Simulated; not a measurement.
A set of 12 reactions (ligand exchange), with CCSD(T)/CBS values in kJ/mol:

```tsv
reaction	ΔE
`[SiH3][SeH]` + `[OH][Mg][SH]` → `[SiH3][O][Mg][SH]` + H₂Se	-62.2
`C[BH][Ga]([NH2])[OH]` + NH₃ → `[NH2][Ga]([NH2])[OH]` + `BC`	-38.9
`[SiH3][SiH]1CCS1` + `[AlH2][O]CS` → `[AlH2][O]CS[SiH3]` + `C1CS[SiH2]1`	-53.8
`[Li][S]C` + `[Li][OH]` → `[Li][O][Li]` + CH₃SH	77.7
`[SiH3][CH2][InH2]` + NH₃ → `[NH2][InH2]` + `C[SiH3]`	-29.3
`B[CH2][GaH][CH3]` + `N[SiH2]CO` → `BN[SiH2]CO` + `[CH3][GaH][CH3]`	-91.9
`O=C=[N][SnH2][Cl]` + HBr → `[Cl][SnH2][Br]` + `N=C=O`	-55.3
`C[Si](N)(N)S` + HCl → `C[Si](N)(S)Cl` + NH₃	-48.0
`[F][Sb]([SiH3])[SiH3]` + HCl → `[SiH3][Sb]([SiH3])[Cl]` + H–F	-50.0
`[CH3][Ge]([OH])([OH])[Cl]` + H–F → `[OH][Ge]([OH])([F])[Cl]` + CH₄	-54.6
`N=C([SiH3])[SiH2]N` + `[NH2][GeH2][OH]` → `N[SiH2][O][GeH2][NH2]` + `N=C[SiH3]`	-137.0
`O[SiH2]N[SiH2][SiH3]` + `CN[SiH2]O` → `CN([SiH2]O)[SiH2]O` + `N[SiH2][SiH3]`	9.4
```

Gas-phase electronic energies from the program, PBE0-D4/def2-TZVP geometries. CCSD(T)/CBS adds triple-zeta CCSD(T) − MP2 to the extrapolated MP2 energy (def2 sets, frozen cores). This one scheme is used for every species. Functionals use def2-TZVPP. def2 core potentials past Kr. For Br, Ga, Ge, In, Li, Mg, Sb, Se, Sn outer-core shells are correlated without core-valence functions, which leaves a few kJ/mol of doubt a bond. Scalar relativity is left out up to krypton. Each species was taken in one conformer, which may not be the lowest. Close contacts that the SMILES don't draw, and that count in the energies: S···Al 2.54 Å in `[AlH2][O]CS`; S···Al 2.50 Å in `[AlH2][O]CS[SiH3]`.

Problem. Give the mean, mean absolute and largest difference (level minus CCSD(T)/CBS, kJ/mol) for: r2SCAN-D4, ωB97X-V, ωB97M-V, B2PLYP, PBE, r2SCAN, PBE0, HF/def2-TZVPP, CCSD/def2-TZVPP, CCSD(T)/def2-TZVPP, HF/def2-QZVPP, HF/CBS(def2), MP2/CBS(def2), CCSD/CBS(def2). (Best estimate.)

Solution. The program gave:
| level | mean | mean absolute | largest |
| --- | --- | --- | --- |
| r2SCAN-D4 | -0.6 | 5.1 | -15.1 |
| ωB97X-V | -0.7 | 3.7 | -13.4 |
| ωB97M-V | -1.2 | 2.9 | -9.9 |
| B2PLYP | -3.2 | 5.4 | -16.0 |
| PBE | 3.1 | 10.1 | 17.8 |
| r2SCAN | -0.7 | 5.4 | -16.3 |
| PBE0 | 2.1 | 5.5 | 10.6 |
| HF/def2-TZVPP | -6.3 | 12.4 | -30.5 |
| CCSD/def2-TZVPP | -0.6 | 4.1 | -8.8 |
| CCSD(T)/def2-TZVPP | -0.2 | 3.5 | 9.2 |
| HF/def2-QZVPP | -6.5 | 13.4 | -32.4 |
| HF/CBS(def2) | -6.5 | 13.6 | -32.6 |
| MP2/CBS(def2) | -2.5 | 4.2 | -10.9 |
| CCSD/CBS(def2) | -0.3 | 1.7 | 5.0 |

The largest T1 diagnostic in the set is 0.021, for `[Li][O][Li]` (customary mark 0.02).

CCSD(T)/CBS is a level of theory with its own doubt, and the functionals carry their triple-zeta basis error, so these figures describe this set and don't rank the functionals.

Wall times of runs on species here (2 to 15 atoms): PBE0-D4/def2-TZVPP single point (44 runs), 0.15 to 8 s each on 2 to 4 threads, plus one NVIDIA H100 GPU for 3 of the runs; CCSD(T)/def2-QZVPP single point (13 runs), 0.75 s to 5.2 min each on 2 to 4 threads, plus one NVIDIA H100 GPU for 2 of the runs; CCSD(T)/def2-TZVPP single point (44 runs), 0.25 s to 7.9 min each on 2 to 4 threads, plus one NVIDIA H100 GPU for 7 of the runs; PBE0-D4/def2-TZVP vibrational analysis (33 runs), 1.2 s to 6 min each on 2 to 4 threads, plus one NVIDIA H100 GPU for one of the runs. They ran on various AMD EPYC, Arm Neoverse and Intel Xeon processors (where recorded). Some hosts and some GPUs were shared, so the times are rough. The program was a development build.
